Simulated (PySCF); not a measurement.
These 8 structures share the formula C8H16. Computed with PySCF 2.14.0, PBE0-D3(BJ)/def2-SVP geometry optimisation, gas phase. Energies are electronic, without zero-point or thermal terms, for one conformer each. No frequencies were run at this level. Point groups hold within 0.08 Å.

Question: Order them by energy at this level, lowest first, and give relative energies in kJ/mol.
A. `[CH3:1][C:2]([CH3:3])=[C:4]([CH3:5])[CH:6]([CH3:7])[CH3:8]` with C2–C4–C6–C7 102° (2,3,4-trimethyl-2-pentene)
B. `[CH2:1]=[C:2]([CH3:3])[CH2:4][C:5]([CH3:6])([CH3:7])[CH3:8]` with C1–C2–C4–C5 -88°
C. `[CH2:1]=[CH:2][CH2:3][C@@H:4]([CH3:5])[CH:6]([CH3:7])[CH3:8]` with C1–C2–C3–C4 -121°, C2–C3–C4–C5 67°, C3–C4–C6–C7 -56°
D. `[CH3:1][CH2:2][CH2:3][C@@H:4]([CH3:5])[CH:6]1[CH2:7][CH2:8]1` with C1–C2–C3–C4 -178°, C2–C3–C4–C5 174°, C3–C4–C6–C7 160°
E. `[CH3:1][CH:2]1[CH2:3][CH2:4][CH2:5][CH2:6][CH2:7][CH2:8]1` with C1–C2–C3–C4 -165°, C2–C3–C4–C5 87°, C3–C4–C5–C6 -69°, C4–C5–C6–C7 52° (methylcycloheptane)
F. `[CH2:1]=[C:2]([CH3:3])[C:4]([CH3:5])([CH3:6])[CH2:7][CH3:8]` with C1–C2–C4–C5 117°, C2–C4–C7–C8 58° (2,3,3-trimethyl-1-pentene)
G. `[CH3:1][CH:2]([CH3:3])[CH:4]1[CH2:5][CH2:6][CH2:7][CH2:8]1` with C1–C2–C4–C5 -178°, C2–C4–C5–C6 -160°, C4–C5–C6–C7 42°, C5–C6–C7–C8 -34°, C6–C7–C8–C4 13° (isopropylcyclopentane)
H. `[CH3:1][CH2:2][C@H:3]([CH3:4])[CH:5]=[C:6]([CH3:7])[CH3:8]` with C1–C2–C3–C4 -174°, C2–C3–C5–C6 -115°

Answer: E (0.0), G (2.3), H (66.7), A (73.6), B (77.0), F (81.5), D (91.1), C (92.7).

As drawn, the highest has a C=C bond outside aromatic rings, which the lowest lacks. Neighbours about 10 kJ/mol apart or less (CC1CCCCCC1 and CC(C)C1CCCC1; CC[C@H](C)C=C(C)C and CC(C)=C(C)C(C)C; CC(C)=C(C)C(C)C and C=C(C)CC(C)(C)C; C=C(C)CC(C)(C)C and C=C(C)C(C)(C)CC; others) can change places with a better method, another conformer or zero-point energy.

```csv
SMILES,E (Eh),E rel (kJ/mol),dipole (D),point group,"A, B, C (MHz)"
CC1CCCCCC1,-313.90899,0.0,0.07,C1,"2945, 1696, 1251"
CC(C)C1CCCC1,-313.90811,2.3,0.05,C1,"3660, 1357, 1067"
CC[C@H](C)C=C(C)C,-313.88357,66.7,0.36,C1,"2519, 1230, 1039"
CC(C)=C(C)C(C)C,-313.88097,73.6,0.12,C1,"2791, 1356, 1135"
C=C(C)CC(C)(C)C,-313.87966,77.0,0.48,C1,"2996, 1362, 1211"
C=C(C)C(C)(C)CC,-313.87795,81.5,0.50,C1,"2092, 1758, 1579"
CCC[C@@H](C)C1CC1,-313.87429,91.1,0.04,C1,"2908, 1223, 918.3"
C=CC[C@@H](C)C(C)C,-313.87368,92.7,0.45,C1,"3249, 1096, 1009"
```

Question: As an exercise, what shares would exp(−E/RT) give at 298.15 K from these electronic energies alone (no entropy, no degeneracies)?

Answer: RT = 2.479 kJ/mol: CC1CCCCCC1 71.7 %, CC(C)C1CCCC1 28.3 %, CC[C@H](C)C=C(C)C under 0.1 %, CC(C)=C(C)C(C)C under 0.1 %, C=C(C)CC(C)(C)C under 0.1 %, C=C(C)C(C)(C)CC under 0.1 %, CCC[C@@H](C)C1CC1 under 0.1 %, C=CC[C@@H](C)C(C)C under 0.1 %.

Timing: 8 timed runs behind this (PBE0-D3(BJ)/def2-SVP geometry optimisation; inputs of 24 atoms) took 59 s to 10 min of wall time each (median 1.8 min), on one thread of various AMD EPYC, Arm Neoverse and Intel Xeon processors (where recorded). Some hosts were shared, so the times are rough.
